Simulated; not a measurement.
Reactions of C$_{3}$H$_{5}$B, SMILES `BCC#C`.

Program: an electronic-structure code. Geometries: PBE0-D4/def2-TZVP. ΔE: electronic, gas phase. CCSD(T)/CBS is the MP2 limit (def2-TZVPP, def2-QZVPP) plus CCSD(T) − MP2 in def2-TZVPP, frozen cores. This one scheme is used for every species. DFT in def2-TZVPP. B3LYP here is the variant with VWN-RPA as its local correlation; programs differ in this. Each species was taken in one conformer, which may not be the lowest. Close contacts that the SMILES don't draw, and that count in the energies: S···B 2.15 Å in `BCC(F)S`.

```
                                                    reaction  B3LYP-D4 (kJ/mol)  PBE0-D4 (kJ/mol)  ωB97X-V (kJ/mol)  r2SCAN-D4 (kJ/mol)  CCSD(T)/CBS(def2) (kJ/mol)
`BCC#C` + `[OH][Al]([OH])[F]` → `B[O][Al]([OH])[F]` + `C#CC`               -145              -136              -139                -141                        -138
                           `BCC#C` + `CCO` → `BOCC` + `C#CC`               -157              -149              -152                -154                        -152
                            `BCC#C` + CH₃OH → `C#COC` + `BC`                 48                50                50                  47                          61
                            `BCC#C` + CH₃OH → `C#CCOC` + BH₃                 89                97                88                  95                          93
                         `BCC#C` + `N#CO` → `BCOC#N` + `C#C`                 56                66                56                  60                          58
                         `BCC#C` + `FCS` → `BCC(F)S` + `C#C`                  9                -7                 2                  -8                          -4
      `BCC#C` + `[CH3][AlH][OH]` → `B[O][AlH][CH3]` + `C#CC`               -149              -141              -143                -145                        -142
                           `BCC#C` + `OCS` → `BSCO` + `C#CC`               -116              -118              -111                -123                        -114
                             `BCC#C` + `BO` → `BOB` + `C#CC`               -111              -103              -108                -106                        -109
           `BCC#C` + `CC(O)[SiH3]` → `BOC(C)[SiH3]` + `C#CC`               -157              -149              -150                -154                        -151
```

Largest T1 diagnostic: 0.014, for `N#CO`.

Wall-clock times of runs on species here (4 to 14 atoms): PBE0-D4/def2-TZVPP single point (24 runs), 0.4 to 5.5 s each on 2 to 4 threads; r2SCAN-D4/def2-TZVPP single point (24 runs), 0.65 to 8 s each on 2 to 4 threads; wB97X-V/def2-TZVPP single point (24 runs), 0.85 to 13 s each on 2 to 4 threads; MP2/def2-QZVPP single point (15 runs), 7 to 26 s each on 2 to 4 threads; CCSD(T)/def2-QZVPP single point (8 runs), 4.6 to 87 s each on 2 to 4 threads, plus one NVIDIA H100 GPU for 3 of the runs; PBE0-D4/def2-TZVP vibrational analysis (21 runs), 3.5 s to 2.2 min each on 2 to 4 threads. They ran on various AMD EPYC, Arm Neoverse and Intel Xeon processors (where recorded). Some hosts and some GPUs were shared with other jobs. The program was a development build.
